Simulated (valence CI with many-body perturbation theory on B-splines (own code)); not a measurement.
**Which ion has this spectrum?**

A relativistic CI+MBPT calculation for an atom or ion with 73 electrons gives these levels (cm⁻¹):

| J | Parity | E | g |
| --- | --- | --- | --- |
| 5/2 | even | 0 | 1.26 |
| 5/2 | even | 177022 | 1.34 |
| 7/2 | even | 203800 | 1.17 |
| 3/2 | even | 207292 | 1.14 |
| 11/2 | even | 210626 | 1.10 |
| 9/2 | even | 220446 | 1.14 |
| 5/2 | even | 228056 | 1.13 |
| 1/2 | even | 236312 | 1.74 |
| 7/2 | even | 237683 | 1.07 |
| 3/2 | even | 277454 | 0.80 |
| 5/2 | even | 378428 | 1.34 |
| 7/2 | even | 399071 | 1.22 |
| 11/2 | even | 403609 | 1.10 |
| 9/2 | even | 406406 | 1.15 |

The energies are calculated, and their last digits are not significant.

Which is it?
A. Hs35+
B. Sg33+
C. Db32+
D. Rf31+

C. Db32+, ground level (5d3/2^4 5d5/2) J=5/2.

Time and hardware: the run behind this took 5.4 min (wall time) on one thread of Arm Neoverse V1. The host was shared with other jobs.
